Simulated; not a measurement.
All-electron atom: Ds I in [Hg] 5f14 6p5 6d9 7s1 7p1 (a chosen configuration; the ground configuration is not known).

Method: scalar-relativistic Kohn-Sham, SOGGA, spin-polarised, spherical densities, point nucleus; open shells are filled with parallel spins first (spin-orbit coupling, left out, can overturn this in heavy ions); computed with a radial shooting solver on a logarithmic mesh with Libxc functionals.

Energy parts (eV):
total: -1218762.88
kinetic: 1614097.61
electron-nucleus: -3250704.75
Hartree: 435528.92
exchange-correlation: -17684.66

Orbitals (lengths in bohr, moments of r in powers of bohr):
| orbital | occ. | eigenvalue (eV) | <r> |
|---|---|---|---|
| 1s up | 1 | -184181.2 | 0.01008 |
| 1s down | 1 | -184181.1 | 0.01008 |
| 2s up | 1 | -37169.85 | 0.04237 |
| 2s down | 1 | -37169.76 | 0.04237 |
| 2p up | 3 | -28084.15 | 0.04256 |
| 2p down | 3 | -28084.05 | 0.04256 |
| 3s up | 1 | -9903.249 | 0.1106 |
| 3s down | 1 | -9903.174 | 0.1106 |
| 3p up | 3 | -7478.173 | 0.1202 |
| 3p down | 3 | -7478.098 | 0.1202 |
| 3d up | 5 | -5990.073 | 0.1108 |
| 3d down | 5 | -5989.990 | 0.1108 |
| 4s up | 1 | -2797.062 | 0.2362 |
| 4s down | 1 | -2796.948 | 0.2362 |
| 4p up | 3 | -2014.016 | 0.2648 |
| 4p down | 3 | -2013.900 | 0.2648 |
| 4d up | 5 | -1447.607 | 0.2734 |
| 4d down | 5 | -1447.480 | 0.2734 |
| 4f up | 7 | -913.4140 | 0.2602 |
| 4f down | 7 | -913.2934 | 0.2602 |
| 5s up | 1 | -711.7425 | 0.4681 |
| 5s down | 1 | -711.5072 | 0.4681 |
| 5p up | 3 | -453.2203 | 0.5419 |
| 5p down | 3 | -452.9981 | 0.5419 |
| 5d up | 5 | -249.0537 | 0.6138 |
| 5d down | 5 | -248.7758 | 0.6134 |
| 5f up | 7 | -61.9564 | 0.7508 |
| 5f down | 7 | -61.4458 | 0.7486 |
| 6s up | 1 | -125.7550 | 0.9683 |
| 6s down | 1 | -124.7670 | 0.9666 |
| 6p up | 3 | -58.4542 | 1.220 |
| 6p down | 2 | -57.1182 | 1.218 |
| 6d up | 5 | -10.0516 | 1.820 |
| 6d down | 4 | -8.4999 | 1.818 |
| 7s up | 1 | -11.1886 | 2.490 |
| 7s down | 0 | -9.6179 | 2.504 |
| 7p up | 1 | -2.3256 | 4.176 |

The highest occupied level is 7p up at -2.326 eV. The configuration is held as typed, so some empty levels lie below it. The density falls to 0.001 e/bohr^3 at r = 4.71 bohr. Summed over all electrons, <r^2> = 91.38 bohr^2, which gives a Langevin (diamagnetic) susceptibility term of -72.4 x 10^-6 cm^3/mol.

Timing: the run behind this needed 0.48 s (wall time) on one thread (processor not recorded).
